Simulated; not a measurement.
A set of 12 reactions (redistribution), with CCSD(T)/CBS values in kJ/mol:

```tsv
reaction	ΔE
`[SiH3]B(Cl)Cl` + `BBO` → `OB([SiH3])Cl` + `BBCl`	-19.1
`CO[As]([SiH3])OC` + `[SiH3]P` → `CO[AsH][SiH3]` + `CO[SiH2]P`	-79.4
`OCB(F)[SiH2]Cl` + `[SiH3]/C=C/Br` → `OCB(F)Br` + `[SiH3]/C=C\[SiH2]Cl`	-152.2
`[SiH3]B(Cl)Cl` + `OC(F)[SiH3]` → `OC(F)B([SiH3])Cl` + `[SiH3]Cl`	-22.0
`C[O][Al]([F])[Br]` + `[NH2][Al]([F])[O][SiH3]` → `C[O][Al]([F])[O][SiH3]` + `[NH2][Al]([F])[Br]`	1.1
`CN(C)B[SiH3]` + `B[SiH2]OCC` → `CBN(C)C` + `B[SiH2]OC[SiH3]`	-24.2
`[SiH3]S[SiH2]Cl` + `BO[SiH2]Br` → `BO[SiH2]S[SiH3]` + `Cl[SiH2]Br`	2.6
`[NH2][GeH2][SiH2]F` + `O=C[SiH](O)Cl` → `O[SiH](Cl)[SiH2]F` + `[NH2][GeH2][CH]=O`	28.8
`O[SiH2][SiH](F)S` + `O[CH]([AlH2])[SiH3]` → `F[SiH]([AlH2])S` + `O[SiH2]C(O)[SiH3]`	-19.6
`C[O][Al]([F])[Br]` + `C[SiH2]C` → `C[O][Al]([CH3])[F]` + `C[SiH2]Br`	48.6
`FB1B[SiH2]1` + `B1C[Te]1` → `B1B[SiH2]1` + `FB1C[Te]1`	11.3
`CCB(N)S` + `C[CH2][ZnH]` → `NBS` + `C[CH2][Zn][CH2]C`	24.8
```

Program: an electronic-structure code. Geometries: PBE0-D4/def2-TZVP. ΔE: electronic, gas phase. CCSD(T)/CBS adds triple-zeta CCSD(T) − MP2 to the extrapolated MP2 energy (def2 sets, frozen cores). This one scheme is used for every species. Double bonds are as drawn, so ΔE can hold a change between cis and trans. Functionals use def2-TZVPP. B3LYP here is the variant with VWN-RPA as its local correlation; programs differ in this. def2 core potentials past Kr. For As, Br, Ge, Te outer-core shells are correlated without core-valence functions, which leaves a few kJ/mol of doubt a bond. Scalar relativity is left out up to krypton. One conformer a species, not always the lowest. Close contacts that the SMILES don't draw, and that count in the energies: S···Al 2.53 Å in `F[SiH]([AlH2])S`.

Q: Give the mean, mean absolute and largest difference (level minus CCSD(T)/CBS, kJ/mol) for: r2SCAN-D4, B3LYP-D4, B2PLYP, r2SCAN, B3LYP, HF/def2-TZVPP, MP2/def2-TZVPP, SCS-MP2/def2-TZVPP, CCSD/def2-TZVPP, CCSD(T)/def2-TZVPP, HF/def2-QZVPP, MP2/def2-QZVPP, MP2/CBS(def2), CCSD/CBS(def2). (Best estimate.)

A: Computed: 
| level | mean | mean absolute | largest |
| --- | --- | --- | --- |
| r2SCAN-D4 | 0.5 | 2.4 | -5.5 |
| B3LYP-D4 | 1.7 | 3.3 | 9.6 |
| B2PLYP | 0.9 | 2.5 | 7.1 |
| r2SCAN | 0.4 | 2.3 | -5.3 |
| B3LYP | 1.3 | 4.1 | 13.7 |
| HF/def2-TZVPP | 1.1 | 7.6 | 17.7 |
| MP2/def2-TZVPP | -0.5 | 1.8 | -4.1 |
| SCS-MP2/def2-TZVPP | 0.4 | 1.1 | -2.2 |
| CCSD/def2-TZVPP | 0.7 | 1.7 | 3.8 |
| CCSD(T)/def2-TZVPP | 1.0 | 1.7 | 4.1 |
| HF/def2-QZVPP | 1.1 | 7.7 | 18.1 |
| MP2/def2-QZVPP | -1.0 | 1.9 | -5.9 |
| MP2/CBS(def2) | -1.4 | 2.3 | -7.5 |
| CCSD/CBS(def2) | -0.3 | 1.3 | -4.5 |

The largest T1 diagnostic in the set is 0.018, for `B1C[Te]1` (customary mark 0.02).

CCSD(T)/CBS is a level of theory with its own doubt, and the functionals carry their triple-zeta basis error, so these figures describe this set and don't rank the functionals.

Wall times of runs on species here (5 to 15 atoms): PBE0-D4/def2-TZVPP single point (46 runs), 1.1 to 8 s each on 2 to 4 threads, plus one NVIDIA H100 GPU for 3 of the runs; B3LYP-D4/def2-TZVPP single point (46 runs), 1.6 to 11 s each on 2 to 4 threads, plus one NVIDIA H100 GPU for 3 of the runs; MP2/def2-QZVPP single point (42 runs), 3.4 to 36 s each on 2 to 4 threads, plus one NVIDIA H100 GPU for 4 of the runs; CCSD(T)/def2-QZVPP single point (2 runs), 16 to 24 s each on 2 threads, plus one NVIDIA H100 GPU for one of the runs; CCSD(T)/def2-TZVPP single point (44 runs), 2.6 s to 14 min each on 2 to 4 threads, plus one NVIDIA H100 GPU for 4 of the runs; PBE0-D4/def2-TZVP vibrational analysis (32 runs), 13 s to 13 min each on 2 to 4 threads, plus one NVIDIA H100 GPU for 3 of the runs. They ran on various AMD EPYC, Arm Neoverse and Intel Xeon processors (where recorded). Some hosts and some GPUs were shared, and the program was a development build.
